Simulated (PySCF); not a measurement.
# Unknowns

- shieldings: GIAO PBE0/pcSseg-1
- geometry: GFN2-xTB
- code: PySCF
- equivalent nuclei averaged, in vacuum, a single conformation, relativity neglected

Scale: ¹H, ¹³C vs TMS (reference shieldings calculated alike). Splittings of carbon signals by F and P are missing where no couplings were computed. Where no couplings were computed, multiplicities follow the n + 1 count of equivalent neighbours, and m marks all less simple cases (inequivalent or close neighbours, rings, F or P nearby). Shifts are as computed. Against solution values, carbons near 30 ppm lie about +3 ppm off and those near 130 ppm about +5 ppm. Of 1211 compounds with measured shifts, 218 miss one by over three times the rms of a fit or turn the order of signals round; such compounds aren't used in these exercises.

Q: C$_{11}$H$_{12}$. ¹H NMR (400 MHz, computed): δ 7.80 (d, 1H), 7.50 (m, 1H), 7.23 (d, 1H), 7.02 (m, 1H), 6.17 (m, 1H), 5.62 (m, 1H), 3.63 (m, 1H), 3.42 (m, 1H), 2.64 (m, 1H), 1.39 (d, 3H). ¹³C{¹H} NMR (computed): δ 154.5 (C), 149.3 (C), 140.2 (CH), 136.3 (C), 133.0 (CH), 127.7 (CH), 126.4 (CH), 119.5 (CH2), 39.6 (CH), 38.0 (CH2), 22.4 (CH3). What is it?

A: `InChI=1S/C11H12/c1-3-9-5-4-6-10-7-8(2)11(9)10/h3-6,8H,1,7H2,2H3/t8-/m0/s1`. The formula gives 6 degrees of unsaturation (2 rings in the answer). 11 carbon signals for 11 carbons: no two carbons are equivalent. Carbon types of the structure: 3 × C, 5 × CH, 2 × CH2, 1 × CH3, which accounts for all hydrogens. δC 154.5, 149.3, 136.3: substituted aromatic carbon. δC 140.2: alkene CH; an sp2 carbon of a C=C bond. δC 133.0, 127.7, 126.4: aromatic CH; the aromatic region. δC 119.5: terminal =CH2 carbon; as expected for a trigonal carbon in a double bond.

The shifts were computed for this structure.

Q: C$_{8}$H$_{7}$OP. ¹H NMR (500 MHz, computed): δ 8.13 (m, 1H), 8.06 (m, 2H), 7.84 (m, 1H), 7.82 (m, 2H), 2.34 (m, 1H). ¹³C{¹H} NMR (computed): δ 138.1, 137.1, 136.1, 133.9, 96.9, 86.2. Give a structure.

A: SMILES C#C[P@H](=O)c1ccccc1. 6 carbon signals for 8 carbons: some carbons are equivalent by symmetry or fast rotation. Carbon types of the structure: 2 × C, 6 × CH, leaving 1 H on heteroatoms. δC 138.1, 136.1, 133.9: aromatic CH; the aromatic region. δC 137.1: substituted aromatic carbon. δC 96.9: terminal alkyne carbon; the triple bond shields along its axis, which puts it between sp3 and sp2 carbons. δC 86.2: alkyne carbon; sp carbons lie upfield of alkene carbons because the cylindrical π system leaves one tensor component strongly shielded.

This is the structure that produced the data.

Of two timed runs behind this (PBE0/pcSseg-1 NMR shielding; inputs of 17 to 23 atoms), the shorter took 42 s of wall time and the longer 68 s, on one thread of Intel Xeon Platinum 8375C (where recorded). Some hosts were shared with other jobs.
